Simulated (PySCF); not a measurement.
Mo(H2S)(CO)5, C₅H₂MoO₅S (singlet state).
SMILES: `[O+]#[C-]->[Mo](<-[SH2])(<-[C-]#[O+])(<-[C-]#[O+])(<-[C-]#[O+])<-[C-]#[O+]`

The closed-shell ground state was solved at several levels (PySCF, density fitting, gas phase). Geometry: PBE0-D3(BJ)/def2-SVP; no solvent, vibrations or thermal averaging. Atoms past krypton carry effective core potentials; spin–orbit coupling is left out.

| level | basis functions | total energy (Eh) | HOMO (eV) | LUMO (eV) | gap (eV) | dipole (D) |
| --- | --- | --- | --- | --- | --- | --- |
| PBE0/pcSseg-1 (def2-TZVP on Mo) | 244 | -1033.5707 | -6.63 | -2.05 | 4.58 | 4.68 |
| CAM-B3LYP/def2-SVPD | 292 | -1033.5830 | -7.66 | -1.14 | 6.52 | 4.60 |

Problem. What might wB97X-D/pcSseg-1 (def2-TZVP on Mo) (244 basis functions) give for the same quantities?

Solution. Total energy -1034.1398 Eh, HOMO -8.19 eV, LUMO -0.40 eV, gap 7.79 eV, dipole 4.73 D.

Problem. Over all these levels, which gives the widest orbital gap and which the narrowest?

Solution. wB97X-D/pcSseg-1 (def2-TZVP on Mo) (range-separated hybrid) has the widest, 7.79 eV, and PBE0/pcSseg-1 (def2-TZVP on Mo) (global hybrid, 25 % exact exchange) the narrowest, 4.58 eV. The two share the basis. From the narrowest to the widest the HOMO moves by -1.56 eV and the LUMO by +1.65 eV.

Problem. How far do the dipole and the HOMO energy spread over the levels?

Solution. The dipole runs from 4.60 to 4.73 D (mean 4.67 D) and the HOMO from -8.19 to -6.63 eV.

The pairwise dispersion term of wB97X-D wasn't added to the energies; at a given geometry it leaves orbitals and properties as they are.

Wall times with 14 atoms in the input: wB97X-D/pcSseg-1 Mo:def2-TZVP NMR shielding, 2.8 min; PBE0/pcSseg-1 Mo:def2-TZVP NMR shielding, 2.9 min; TDDFT CAM-B3LYP/def2-SVPD, 22 min. They ran on one thread of AMD EPYC. This isn't a like-for-like benchmark. The hosts were shared with other jobs.
